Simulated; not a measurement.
## Input wanted

BCSCl has 4 atoms, charge 0, and is taken as a singlet. SMILES: `[C-]#[S+].[B]Cl`. The coordinates come from a GFN2-xTB relaxation.

| atom | x (Å) | y (Å) | z (Å) |
| --- | --- | --- | --- |
| C | -1.0294 | -1.2429 | -0.8601 |
| S | -1.5791 | -0.0971 | 0.0019 |
| B | 0.6503 | 1.0285 | 0.6833 |
| Cl | 1.9583 | 0.3115 | 0.1748 |

Settings wanted:

```
basis set              : aug-pcseg-1
integral approximation : automatic
task                   : energy
method                 : DFT
functional             : B3LYP
dispersion             : D4
reference              : RKS
relativity             : none
accuracy               : medium
```

Q: Write the input and the command.

A: This one ran through:

job.yaml:
```yaml
crystal:
  periodic: [false, false, false]
  atoms:
    - {symbol: C, position_ang: [-1.029450, -1.242940, -0.860080]}
    - {symbol: S, position_ang: [-1.579130, -0.097140, 0.001930]}
    - {symbol: B, position_ang: [0.650310, 1.028530, 0.683340]}
    - {symbol: Cl, position_ang: [1.958270, 0.311550, 0.174810]}
basis:
  gaussian: {orbitals: aug-pcseg-1.json}
hamiltonian: {xc: {name: B3LYP}, dispersion: d4}
magnetization: {spin_polarized: false, initial_magnetization: 0}
```

```bash
$ dft run job.yaml --threads 1 --pin off --max-ram 2610MiB --events-out events.jsonl --progress --plain --runs-dir runs
```

(Basis files named in the input come from the Basis Set Exchange and aren't shown.)

Calculated total energy: -921.17989 Eh.

Time and hardware: the run behind this (4 atoms in its input) needed 5.4 s of wall time on one thread of Intel Xeon at 2.5 GHz (Skylake/Cascade Lake). The host was shared, so the time is rough. The program was a development build.
